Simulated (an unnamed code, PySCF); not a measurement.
Pulling on the O4–H5 bond in GaH5O2 (SMILES O.[OH][GaH2]) (multiplicity 1 held, fragments rigid). Energies count from the point at 0.961 Å.
Geometry at that point (charge 0, multiplicity 1):
```xyz
8

Ga     0.468    -0.260    -0.164
H      0.858    -1.557     0.621
H      1.422     0.769    -0.858
O     -1.265    -0.207    -0.820
H     -1.732    -1.046    -0.785
O     -0.441     1.072     1.325
H     -1.266     0.982     0.804
H     -0.162     1.994     1.264
```

```
level                                  energy at R = 3.075 Å (kcal/mol)  cost
-------------------------------------  --------------------------------  ----
R-HF/3-21G                                                       213.33     -
R-HF/cc-pVTZ                                                     216.30     -
U-PBE/cc-pVTZ                                                    116.76     -
R-r2SCAN/cc-pVTZ                                                 158.94    ×2
U-r2SCAN/cc-pVTZ                                                 116.11     -
R-B3LYP/LANL2DZ                                                  159.61     -
U-B3LYP/cc-pVTZ                                                  117.35     -
R-wB97X-V/cc-pVTZ                                                187.66    ×1
U-wB97X-V/cc-pVTZ                                                119.01     -
R-MP2/cc-pVTZ                                                    147.93     -
R-SCS-MP2/cc-pVTZ                                                137.16     -
U-SCS-MP2/cc-pVTZ                                                124.41     -
R-CCSD/cc-pVTZ                                                   138.01     -
U-CCSD/cc-pVTZ                                                   119.39     -
R-CCSD(T)/cc-pVTZ                                                110.73   ×20
CASSCF(4,3)/cc-pVTZ                                              101.76     -
SC-NEVPT2 on CASSCF(4,3)/cc-pVTZ                                 124.54     -
FIC-NEVPT4(SD) on CASSCF(4,3)/cc-pVTZ                            120.88     -
FIC-MRCISD on CASSCF(4,3)/cc-pVTZ                                116.97     -
FIC-MRCISD+Q on CASSCF(4,3)/cc-pVTZ                              119.53     -
```

The rows run from 101.76 (CASSCF(4,3)/cc-pVTZ) to 216.30 kcal/mol (R-HF/cc-pVTZ). In cc-pVTZ the value moves R-HF 216.30, R-MP2 147.93, R-CCSD 138.01, R-CCSD(T) 110.73, a shift of -105.57 from R-HF to R-CCSD(T). With the bond stretched this far, coupled cluster on a closed-shell reference breaks down: R-CCSD ends too high and the perturbative triples of R-CCSD(T) overshoot downwards (U-CCSD gives 119.39, FIC-MRCISD+Q 119.53), so these two values show a failure of the method and not the bond's true energy. The 4 U-functionals in cc-pVTZ without D3 or D4 span 2.91, from U-r2SCAN to U-wB97X-V.

Restricted levels (R-, RO-) in cc, def2 and unpolarised 6-31G sets keep to the state of the molecule at rest. Unrestricted levels (U-) break spin symmetry where that is lower. Active spaces are followed from a long bond inwards. Levels need not reach the same state.

Cores are frozen in the correlated methods. Filled d and f shells under p-block atoms count as core. Rows in 3-21G, LANL2DZ carry no dispersion term and start afresh at each structure; the Pople sets are all-electron and without relativity. LANL2DZ brings its own core potentials from Na on.

Doubts at one or more of the structures used: a restricted determinant that unrestricted orbitals would lower (R-HF/3-21G, R-HF/cc-pVTZ, R-r2SCAN/cc-pVTZ, R-wB97X-V/cc-pVTZ, R-MP2/cc-pVTZ, R-SCS-MP2/cc-pVTZ, R-CCSD/cc-pVTZ, R-CCSD(T)/cc-pVTZ); a spin-contaminated determinant (U-PBE/cc-pVTZ, U-r2SCAN/cc-pVTZ, U-B3LYP/cc-pVTZ, U-wB97X-V/cc-pVTZ, U-SCS-MP2/cc-pVTZ, U-CCSD/cc-pVTZ); other coupled-cluster roots lie near (R-CCSD/cc-pVTZ, R-CCSD(T)/cc-pVTZ); active orbitals that take no part (CASSCF(4,3)/cc-pVTZ, SC-NEVPT2 on CASSCF(4,3)/cc-pVTZ, FIC-NEVPT4(SD) on CASSCF(4,3)/cc-pVTZ, FIC-MRCISD on CASSCF(4,3)/cc-pVTZ, FIC-MRCISD+Q on CASSCF(4,3)/cc-pVTZ).

Programs: unnamed code (Gaussian basis) for Hartree–Fock, density functionals and correlated methods; PySCF for 3-21G rows, LANL2DZ rows. Values without a source in brackets are computed.

Costs are rough ratios of core time to R-PBE/cc-pVTZ (about 8 s over the structures, on one shared machine); a dash marks a level with no comparable run of its own.

The unnamed code is a quantum-chemistry and plane-wave program.
